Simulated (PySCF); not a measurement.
**Md⁷⁴⁺: fine-structure interval**

Md⁷⁴⁺ [Ar] 3d9 [3d3/2^4 3d5/2^5, M_J = 5/2] → Md⁷⁴⁺ [Ar] 3d9 [3d3/2^3 3d5/2^6, M_J = 3/2], as a difference of total energies. Computed with PySCF 2.14 in an even-tempered Gaussian basis (15 s from 28 bohr⁻², ratio 2.8; 13 p from 37 bohr⁻², ratio 2.8; 8 d from 37 bohr⁻², ratio 2.8; 3 f from 130 bohr⁻², ratio 3), with the two-component X2C-1e Hamiltonian. Correlated levels: [Ne] frozen; the 70 highest virtual spinors dropped. "Screened" scales the spin-orbit matrix elements by Boettger's factors to mimic the two-electron term; Breit and QED terms are absent.

```json
{"method": "GHF (screened spin-orbit)", "fine-structure interval (cm⁻¹)": "2420200"}
{"method": "GMP2 (screened spin-orbit)", "fine-structure interval (cm⁻¹)": "2419200"}
{"method": "GHF (bare spin-orbit)", "fine-structure interval (cm⁻¹)": "2691800"}
```
